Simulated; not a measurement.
A set of 12 reactions (substitution), with CCSD(T)/CBS values in kJ/mol:

| reaction | ΔE |
| --- | --- |
| `N[SiH2]C(O)(F)F` + H–F → `OC(F)(F)F` + `N[SiH3]` | 20.4 |
| `C=CC(C)(F)S` + `F[Si](F)(F)S` → `C=CS[Si](F)(F)F` + `CC(F)S` | 26.2 |
| `BC([SiH3])[SiH2]F` + H–F → `BC(F)[SiH2]F` + SiH₄ | 143.8 |
| `C#CSS` + CH₃SH → `C#CSC` + `SS` | -6.4 |
| `N[SiH2]CCF` + NH₃ → `NC[SiH2]N` + `CF` | 61.5 |
| `C=[CH][AlH][CH3]` + `CCCCO` → `C=COCCCC` + `[CH3][AlH2]` | 51.7 |
| `NCC(F)F` + `OCO` → `NCOCO` + `FCF` | 60.7 |
| `OC(CF)C(F)F` + H–F → `OC(F)CF` + `FCF` | 31.7 |
| `OCO[SiH2]F` + HI → `F[SiH2]OCI` + H₂O | -16.9 |
| `[SiH3]C1O[SiH2]O1` + H–F → `FC1O[SiH2]O1` + SiH₄ | -2.3 |
| `C[SiH](S)CS` + HCl → `C[SiH](S)CCl` + H₂S | 16.7 |
| `C=C[SiH2]O[SiH3]` + `CCO` → `C=COCC` + `[SiH3]O[SiH3]` | 48.4 |

Gas-phase electronic energies from the program, PBE0-D4/def2-TZVP geometries. CCSD(T)/CBS is the MP2 limit (def2-TZVPP, def2-QZVPP) plus CCSD(T) − MP2 in def2-TZVPP, frozen cores. This one scheme is used for every species. DFT in def2-TZVPP. Elements past krypton have def2 core potentials. For I outer-core shells are correlated without core-valence functions, which leaves a few kJ/mol of doubt a bond. Each species was taken in one conformer, which may not be the lowest.

(1) Give the mean, mean absolute and largest difference (level minus CCSD(T)/CBS, kJ/mol) for: PBE-D4, ωB97X-V, ωB97M-V, B2PLYP, PBE, r2SCAN, PBE0, HF/def2-TZVPP, MP2/def2-TZVPP, SCS-MP2/def2-TZVPP, CCSD(T)/def2-TZVPP, SCS-MP2/def2-QZVPP, MP2/CBS(def2), CCSD/CBS(def2). (An estimate is asked.)

The largest T1 diagnostic in the set is 0.014, for `C#CSS` (customary mark 0.02).

CCSD(T)/CBS is a level of theory with its own doubt, and the functionals carry their triple-zeta basis error, so these figures describe this set and don't rank the functionals.

Answers

(1) The calculation gave: 
```
             level   mean  mean absolute  largest
            PBE-D4   -7.0            8.0    -20.4
           ωB97X-V   -7.0           10.1    -22.3
           ωB97M-V   -4.6            7.1    -15.5
            B2PLYP   -6.6            8.7    -22.4
               PBE   -8.9           10.6    -28.7
            r2SCAN   -7.6            9.5    -20.8
              PBE0   -6.9            9.0    -18.0
     HF/def2-TZVPP  -12.5           17.9    -43.7
    MP2/def2-TZVPP    0.7            2.8     10.8
SCS-MP2/def2-TZVPP   -2.9            4.5    -10.9
CCSD(T)/def2-TZVPP   -2.3            4.9     11.8
SCS-MP2/def2-QZVPP   -1.5            1.8     -4.1
     MP2/CBS(def2)    3.0            4.7     16.8
    CCSD/CBS(def2)   -0.5            1.7      4.5
```

Wall times of runs on species here (2 to 19 atoms): PBE-D4/def2-TZVPP single point (43 runs), 0.2 to 11 s each on 2 to 8 threads, plus one NVIDIA H100 GPU for 3 of the runs; wB97X-V/def2-TZVPP single point (43 runs), 0.4 to 14 s each on 2 to 8 threads, plus one NVIDIA H100 GPU for 3 of the runs; PBE0-D4/def2-TZVP relaxation (43 runs), 0.6 s to 1.7 min each on 2 to 8 threads, plus one NVIDIA H100 GPU for 3 of the runs; PBE0-D4/def2-TZVP vibrational analysis (29 runs), 0.8 s to 4.3 min each on 2 to 8 threads. They ran on various AMD EPYC, Arm Neoverse and Intel Xeon processors (where recorded). Some hosts and some GPUs were shared, and the program was a development build.
